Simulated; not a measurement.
Input (CCSD(T)/def2-QZVPPD): A basis named .json is the Basis Set Exchange file of that set.

Input:
```yaml
crystal:
  periodic: [false, false, false]
  atoms:
    - {symbol: C, position_ang: [-0.00000000, -0.00000000, -1.56301822]}
    - {symbol: Br, position_ang: [0.00000000, 0.00000000, 0.26794598]}
basis:
  gaussian:
    orbitals: def2-QZVPPD.json
total_charge: -1
magnetization: {spin_polarized: true, initial_magnetization: 2}
correlation: {method: ccsd_t, electrons: outside_noble_gas}
```

End of the output:

```
second order -8.27469382 eV of doubles, -0.00000000 eV of singles
coupled cluster: 1.54 GiB planned
cycle   1  -8.90353950 eV  change   -7.9e-1 eV  update   2.4e-2
cycle   2  -8.93306505 eV  change   -3.0e-2 eV  update   6.7e-3
cycle   3  -8.93370344 eV  change   -6.4e-4 eV  update   3.7e-3
cycle   4  -8.93559518 eV  change   -1.9e-3 eV  update   1.8e-3
cycle   5  -8.93677319 eV  change   -1.2e-3 eV  update   8.4e-4
cycle   6  -8.93713107 eV  change   -3.6e-4 eV  update   3.7e-4
cycle   7  -8.93726312 eV  change   -1.3e-4 eV  update   1.6e-4
cycle   8  -8.93725013 eV  change    1.3e-5 eV  update   7.4e-5
cycle   9  -8.93721959 eV  change    3.1e-5 eV  update   3.4e-5
cycle  10  -8.93720042 eV  change    1.9e-5 eV  update   1.4e-5
cycle  11  -8.93720192 eV  change   -1.5e-6 eV  update   6.3e-6
perturbative correction -0.44641374 eV, -0.0164054022 hartree
Total energy: -71037.49692581 eV, -2610.5798610788 hartree
```
